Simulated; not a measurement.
Reactions of C$_{3}$H$_{4}$BrF (`CC(F)=CBr`).

Program: an electronic-structure code. Geometries: PBE0-D4/def2-TZVP. ΔE: electronic, gas phase. CBS: MP2 limit from def2 TZ/QZ plus the TZ coupled-cluster correction, frozen cores. This one scheme is used for every species, atoms too. Double bonds are as drawn, so ΔE can hold a change between cis and trans. DFT in def2-TZVPP. Open shells (•) are unrestricted, without spin–orbit coupling. Spin–orbit coupling would lower the free atoms: a little for C, F; clearly for Br. For Br, Ge outer-core shells are correlated without core-valence functions, so the limit isn't a true one: a few kJ/mol of doubt a bond, and 10 to 20 or more in all where bonds break to atoms. Scalar relativity is left out up to krypton. Each species was taken in one conformer, which may not be the lowest.

| reaction | CCSD(T)/CBS(def2) (kJ/mol) |
| --- | --- |
| `C/C(F)=C/Br` + H₂O → `O/C(F)=C\Br` + CH₄ | 21 |
| `C/C(F)=C/Br` + `NBCl` → `CNBCl` + `F/C=C/Br` | 60 |
| `C/C(F)=C/Br` → `F/C=C/Br` + `[CH2]` (triplet) | 465 |
| `C/C(F)=C/Br` → Br• + 3 C• + F• + 4 H• | ? |
| `C/C(F)=C/Br` + CH₄ → `CC(C)=CBr` + H–F | -43 |
| `C/C(F)=C/Br` + `[CH3][GeH2][SH]` → `C[S][GeH2][CH3]` + `F/C=C/Br` | ? |
| `C/C(F)=C/Br` + H₂O → `C/C(O)=C/Br` + H–F | -32 |
| `C/C(F)=C/Br` + H–F → `C/C(F)=C\F` + HBr | 43 |
| `C/C(F)=C/Br` + H₂O → `C/C(F)=C\O` + HBr | ? |
| `C/C(F)=C/Br` → `FC/C=C/Br` | 19 |

Question: Fill in the missing values. (Estimate.)

Answer: The calculation gave: `C/C(F)=C/Br` → Br• + 3 C• + F• + 4 H•: +3508.2 kJ/mol; `C/C(F)=C/Br` + `[CH3][GeH2][SH]` → `C[S][GeH2][CH3]` + `F/C=C/Br`: +42.2 kJ/mol; `C/C(F)=C/Br` + H₂O → `C/C(F)=C\O` + HBr: +32.9 kJ/mol.

Largest T1 diagnostic: 0.012, for `C/C(F)=C\O`.

Wall times of runs on species here (2 to 12 atoms): PBE0-D4/def2-TZVPP single point (17 runs), 0.15 to 7.5 s each; PBE0-D4/def2-TZVP vibrational analysis (14 runs), 0.8 s to 7.5 min each. They ran on 2 to 4 threads of various AMD EPYC, Arm Neoverse and Intel Xeon processors (where recorded). Some hosts were shared, so the times are rough. The program was a development build.
